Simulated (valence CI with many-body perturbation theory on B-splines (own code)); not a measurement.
Questions on Ds¹⁰³⁺

Calculated by configuration interaction combined with many-body perturbation theory (CI+MBPT): five valence electrons over a frozen Dirac-Fock core [He], radial functions for each j: 11 s, 11 p, 10 d, 8 f, 5 g, 2 h, with the one-electron correlation potential Σ1 (screened to all orders), the two-electron term Σ2, the three-electron term Σ3, Breit, model QED; selected single and double excitations, second order for the rest, scaled by the run's own slope (own B-spline code, finite nucleus).

No measured spectrum was set against this ion. As an estimate, large intervals hold to a few tenths of a per cent, small ones and those within an open d or f shell to about a per cent. Among the levels kept, up to 5000 cm⁻¹ of a level comes from second order outside the variational space, and about a tenth of that is noise between levels of different J, which matters for small intervals.

Levels are named by their leading jj configuration (3d3/2^4 stands for four electrons in 3d with j = 3/2), which in mixed levels can hold well under half, so a name can repeat and another be missing.

Rates and lifetimes use the calculated energies. Strong lines usually hold to 10 to 20 %, long lifetimes can be off by a factor of two.

(1) What is the ground level?

(2) Among levels below 2641.0 Ry, which E1 lines absorb most strongly from the ground level?

(3) How well does LS coupling describe the low levels?

(4) Where does the other parity begin?

(5) What is the ionisation energy?

## Answers

(1) (2s^2 2p1/2^2 2p3/2) J=3/2, composition 50 % 2s2.2p3 2P° + 28 % 2s2.2p3 2D° + 23 % 2s2.2p3 4S°, g = 1.254.

(2) to (2s^2 2p1/2^2 3d5/2) J=5/2 at 0.05537 nm, f = 0.527; to (2s^2 2p1/2 2p3/2 3d3/2) J=5/2 at 0.03883 nm, f = 0.379; to (2s 2p1/2^2 2p3/2^2) J=3/2 at 0.1140 nm, f = 0.293.

(3) Among the lowest 20 levels the leading LS term, summed over configurations, holds 61 % on average. For single configurations the figures are 61 % in LS and 100 % in jj coupling. Terms mix most in the J = 3/2 level at 1590.5 Ry, where the leading one holds 37 %.

(4) At (2s 2p1/2^2 2p3/2^2) J=5/2, 784.7 Ry.

(5) 39060 eV; NIST lists 39100 ± 500 eV (theoretical).

The run behind this needed 87 s of wall time on one thread of Arm Neoverse V1. The host was shared with other jobs.
